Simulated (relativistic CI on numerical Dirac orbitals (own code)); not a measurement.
# Radial parameters of Ds⁶⁸⁺

Computed by Dirac-Coulomb-Breit CI, separate exchange-only KLI orbitals for each configuration, a model potential for QED, unscaled Slater integrals (own radial code, finite nucleus).

Slater integrals F^k, G^k are unscaled and averaged over j, outside the closed core [Ar] 3d10; ζ comes from projecting the Hamiltonian with its Breit term on Σ l·s of the shell.

- 4s²4p⁶4d⁶: F^2(4d,4d) = 409270, F^4(4d,4d) = 278660, ζ(4d) = 458260 cm⁻¹; <r>(4d) = 0.2418, <r^2>(4d) = 0.0671 (bohr units).
- 4s²4p⁶4d⁵4f: F^2(4d,4d) = 409090, F^4(4d,4d) = 278540, ζ(4d) = 457900, F^2(4d,4f) = 415090, F^4(4d,4f) = 268230, G^1(4d,4f) = 393280, G^3(4d,4f) = 280370, G^5(4d,4f) = 208840, ζ(4f) = 103170 cm⁻¹; <r>(4d) = 0.242, <r^2>(4d) = 0.06718, <r>(4f) = 0.2206, <r^2>(4f) = 0.05483 (bohr units).
- 4s²4p⁵4d⁷: ζ(4p) = 4.3043e+06, F^2(4d,4d) = 409240, F^4(4d,4d) = 278640, F^2(4p,4d) = 408620, G^1(4p,4d) = 498370, G^3(4p,4d) = 319270, ζ(4d) = 457570 cm⁻¹; <r>(4p) = 0.2388, <r^2>(4p) = 0.06518, <r>(4d) = 0.2418, <r^2>(4d) = 0.06711 (bohr units).

(1) Give the Racah parameters of the d shell in 4s²4p⁶4d⁶.

Averages of the first 10 configurations, taken without configuration mixing, which lowers the lowest level and can move excited configurations by several eV; other configurations of the list can lie among them:

```tsv
Configuration	Parity	States	Average energy above the lowest level (eV)
4s²4p⁶4d⁶	even	210	234.4
4s²4p⁶4d⁵4f	odd	3528	686.2
4s²4p⁵4d⁷	odd	720	920.6
4s²4p⁴4d⁸	even	675	1612.3
4s4p⁶4d⁷	even	240	1687.7
4s4p⁶4d⁶4f	odd	5880	2135.5
4p⁶4d⁸	even	45	3149.7
4s²4p⁶4d⁵5s	even	504	1573.3
4s4p⁵4d⁸	odd	540	2371.6
4s²4p⁶4d⁵5d	even	2520	2227.2
```

## Answers

(1) B = F²/49 − 5F⁴/441 = 5193 cm⁻¹ and C = 35F⁴/441 = 22116 cm⁻¹.

The calculation behind this took 2.1 s (wall time) on one thread (processor not recorded).
